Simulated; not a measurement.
`FB1CC1` + `CC[AsH]C` → `C[AsH]B1CC1` + `CCF`  (formal exchange of groups at a B–F bond)

Computed with an electronic-structure code on PBE0-D4/def2-TZVP structures; ΔE is electronic, products minus reactants. CCSD(T)/CBS adds triple-zeta CCSD(T) − MP2 to the extrapolated MP2 energy (def2 sets, frozen cores). Functionals use def2-TZVPP. B3LYP here is the variant with VWN-RPA as its local correlation; programs differ in this. For As outer-core shells are correlated without core-valence functions, which leaves a few kJ/mol of doubt a bond. Scalar relativity is left out up to krypton. Each species was taken in one conformer, which may not be the lowest.

```tsv
level	ΔE (kJ/mol)	difference from CCSD(T)/CBS
B3LYP-D4	135.2	-2.5
PBE	126.8	-10.9
r2SCAN	131.0	-6.7
PBE0	129.1	-8.6
HF/def2-TZVPP	135.7	-2.0
SCS-MP2/def2-TZVPP	142.3	4.6
CCSD/def2-TZVPP	139.2	1.5
CCSD(T)/def2-TZVPP	138.7	1.0
SCS-MP2/def2-QZVPP	142.7	5.0
HF/CBS(def2)	137.0	-0.7
CCSD(T)/CBS	137.7	0
```

Largest T1 diagnostic among the species: 0.012.

In def2-TZVPP, CCSD(T) changes the Hartree–Fock value by +3.0 kJ/mol (the triples alone add −0.5 kJ/mol) and MP2 changes it by +9.2 kJ/mol.

CCSD(T)/CBS has its own doubt, a few kJ/mol and more with outer-core shells, so smaller differences from it don't rank the levels.

Wall times of runs on species here: PBE0-D4/def2-TZVP vibrational analysis (3 runs), 30 s to 3.4 min each. They ran on 2 to 4 threads of Arm Neoverse V1 or Intel Xeon at 2.8 GHz (where recorded). Some shared hosts; development build.
